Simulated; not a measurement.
Reactions of C₃H₁₀BN, SMILES `BNC(C)C`.

Computed with an electronic-structure code on PBE0-D4/def2-TZVP structures; ΔE is electronic, products minus reactants. CCSD(T)/CBS adds triple-zeta CCSD(T) − MP2 to the extrapolated MP2 energy (def2 sets, frozen cores). This one scheme is used for every species, atoms too. Open shells (•) are unrestricted, without spin–orbit coupling. Spin–orbit coupling would lower the free atoms: a little for B, C. Bonds to As are less sure, by a few kJ/mol each and by 10 to 20 or more in all where they break to atoms, as the def2 sets lack core-valence functions. Scalar relativity is left out up to krypton. Each species was taken in one conformer, which may not be the lowest.

(1) Order these by ΔE at CCSD(T)/CBS, lowest first. (An estimate is asked.)
A. `BNC(C)C` → `CBN(C)C`
B. `BNC(C)C` → `BNCC` + `[CH2]` (triplet)
C. `BNC(C)C` → B• + 3 C• + 10 H• + N•
D. `BNC(C)C` + `C[CH](F)[AlH2]` → `BC(C)F` + `CC(C)[NH][AlH2]`
E. `BNC(C)C` + `OC[AsH2]` → `B[AsH]CO` + `CC(C)N`
F. `BNC(C)C` + tert-butylamine → `CC(C)NC(C)(C)C` + `BN`

Largest T1 diagnostic: 0.014, for B•.

## Answers

(1) A (+2.6 kJ/mol), F (+18.2 kJ/mol), D (+29.0 kJ/mol), E (+127.8 kJ/mol), B (+447.1 kJ/mol), C (+5777.8 kJ/mol).

Wall-clock times of runs on species here: PBE0-D4/def2-TZVP vibrational analysis (12 runs), 1.9 s to 5.1 min each. They ran on 2 to 4 threads of various AMD EPYC and Arm Neoverse processors (where recorded), plus one NVIDIA H100 GPU for one of the runs. Some shared hosts and GPUs; development build.
